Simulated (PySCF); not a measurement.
Compound: CH₉N₂Tl.
Atom-mapped SMILES: `[CH3:1][NH:2][TlH2-:3][NH3+:4]` (hydrogens: H5, H6, H7 on C1; H8 on N2; H9, H10 on Tl3; H11, H12, H13 on N4)

Computed by this run: PySCF, PBE0-D3(BJ)/def2-SVP geometry optimisation, gas phase, def2 core potentials past Kr; density fitting, grid level 1; the optimiser is geomeTRIC in internal coordinates, started from a GFN2-xTB structure with every atom displaced at random (about 0.01 Å).

Step 0: E = -8848.4582 eV
```
atom  x, y, z in Å  |  force x, y, z in eV/Å
C1      2.0174    0.4070   -0.0084   -1.900   0.580  -0.340
N2      0.9591   -0.5031    0.4048    1.824   0.875   0.848
Tl3    -0.6339   -1.2706   -0.6562   -0.308  -0.447  -0.127
N4     -1.9130    0.6482    0.2446   -2.434  -0.006  -0.711
H5      1.7251    0.8613   -0.9860    0.355  -0.119   0.309
H6      2.1081    1.2584    0.7078    0.199  -0.129  -0.181
H7      2.9888   -0.0511   -0.1241    0.865  -0.359  -0.133
H8      1.2526   -0.8904    1.2935   -0.401  -0.427   0.095
H9     -1.4513   -2.4841    0.1610   -0.338  -0.582   0.467
H10    -0.7246   -0.8063   -2.2455    0.049   0.362  -1.012
H11    -1.3162    1.0897    0.9101    0.853   0.543   0.546
H12    -2.7816    0.3873    0.7596    0.772   0.158  -0.442
H13    -2.2238    1.3369   -0.4715    0.464  -0.448   0.680
```

Step 1: E = -8848.6625 eV
```
atom  x, y, z in Å  |  force x, y, z in eV/Å
C1      2.0490    0.4037   -0.0164    0.056  -0.115   0.042
N2      1.0426   -0.4751    0.5032   -0.645   0.069  -0.418
Tl3    -0.6385   -1.2617   -0.6476    0.304  -0.088   0.070
N4     -2.0197    0.6541    0.2427   -0.213  -0.005   0.160
H5      1.7257    0.8193   -0.9859    0.064  -0.008  -0.025
H6      2.2320    1.2797    0.6431    0.072   0.015  -0.019
H7      3.0421   -0.0754   -0.1886   -0.097   0.100  -0.032
H8      1.3062   -0.9063    1.3792   -0.015  -0.191   0.041
H9     -1.5124   -2.5497    0.1928    0.231   0.296  -0.166
H10    -0.6661   -0.7191   -2.3383    0.089  -0.110   0.487
H11    -1.3984    1.0816    0.9338    0.018  -0.061  -0.151
H12    -2.8776    0.3772    0.7199    0.054  -0.003   0.025
H13    -2.2785    1.3550   -0.4481    0.083   0.103  -0.015
```

Step 2: E = -8848.7149 eV
```
atom  x, y, z in Å  |  force x, y, z in eV/Å
C1      2.0292    0.4006   -0.0222    0.051  -0.058   0.010
N2      1.0024   -0.4660    0.4836    0.014   0.257   0.086
Tl3    -0.6201   -1.2605   -0.6417   -0.046  -0.183  -0.108
N4     -2.0220    0.6557    0.2488   -0.191   0.024   0.002
H5      1.7308    0.8212   -0.9974   -0.006  -0.006  -0.010
H6      2.2286    1.2748    0.6357   -0.001  -0.021   0.004
H7      3.0143   -0.0881   -0.1899   -0.021   0.003  -0.007
H8      1.2566   -0.9174    1.3551    0.016  -0.066  -0.031
H9     -1.4599   -2.5294    0.1830    0.016   0.006   0.036
H10    -0.6191   -0.7305   -2.2895    0.046   0.044   0.010
H11    -1.3872    1.0755    0.9285    0.070  -0.051  -0.041
H12    -2.8752    0.3814    0.7341    0.022   0.034   0.019
H13    -2.2717    1.3656   -0.4382    0.030   0.016   0.030
```

**Question.** Estimate the geometry and energy of step 3. (The exact step hangs on the optimiser's Hessian estimate; all steps are aligned on step 2, rigid shifts and turns removed.)

**Answer.** E = -8848.7242 eV, largest force 0.255 eV/Å
```
atom  x, y, z in Å  |  force x, y, z in eV/Å
C1      2.0334    0.3994   -0.0231    0.049  -0.052  -0.030
N2      0.9941   -0.4489    0.4859   -0.034   0.223   0.118
Tl3    -0.6188   -1.2615   -0.6466   -0.033  -0.141  -0.074
N4     -2.0397    0.6547    0.2498   -0.115  -0.007  -0.038
H5      1.7418    0.8182   -1.0015   -0.008   0.006   0.003
H6      2.2469    1.2726    0.6309   -0.006  -0.010   0.007
H7      3.0098   -0.1050   -0.1894    0.009  -0.008  -0.007
H8      1.2487   -0.9110    1.3522    0.018  -0.050  -0.032
H9     -1.4437   -2.5311    0.1846   -0.004  -0.012   0.047
H10    -0.6025   -0.7254   -2.2877    0.034   0.056  -0.031
H11    -1.3887    1.0630    0.9205    0.076  -0.050  -0.008
H12    -2.8886    0.3863    0.7447    0.007   0.038   0.023
H13    -2.2861    1.3718   -0.4305    0.006   0.008   0.021
```

The energy changes by -0.0094 eV. The first-order estimate −F·Δx gives -0.0105 eV and the mean of the old and new forces, exact on a quadratic surface, -0.0095 eV. The step makes an angle of 64° with the force vector and moves no atom by more than 0.019 Å.

What follows is the cost of the whole optimisation. On one thread, Intel Xeon Platinum 8488C (x86_64), no GPU, shared host, this took 83 s and 0.50 GiB of memory at its peak.
